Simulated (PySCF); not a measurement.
All values below come from ωB97X-D3(BJ)/def2-TZVP // PBE0-D3(BJ)/def2-SVP (PySCF). All species are isolated molecules in the gas phase. One relaxed conformer stands for a flexible species; it need not be the lowest. 

Reference species (SMILES): `c1cc(oc1)-c1cccs1` (O–C–C–S torsion 180°) (neutral, multiplicity 1).

| Item | Value |
|---|---|
| adiabatic ionisation energy (no zero-point term) | 7.48 eV |
| S1 oscillator strength | 0.611 |

Changed species: `C1=C(c2cccs2)BC=C1` (C–C–C–S torsion 0°) (E = [BH]; the reference has E = O).

What does the change do to the adiabatic ionisation energy (no zero-point term) and S1 oscillator strength?

the adiabatic ionisation energy (no zero-point term) decreases by 0.14 eV, to 7.34 eV; the S1 oscillator strength falls by 0.541, to 0.070.
